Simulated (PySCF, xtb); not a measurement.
Ga(F)(Me)2(OH2) (C2H8FGaO), SMILES O.[CH3][Ga]([CH3])[F] (of its parts, which are bonded in the computed structure), neutral, multiplicity 1.

GFN2-xTB in xtb at its own geometry gives an orbital gap of 5.23 eV and a dipole moment of 3.04 D.

Coordinates come from a PBE0-D3(BJ)/def2-SVP optimisation.

Question: What does PySCF with PBE/def2-TZVP give? (The exact figures need the calculation; the answer reports its results.)

Answer: gap 5.60 eV (levels -6.35 and -0.74 eV), dipole 2.59 D.
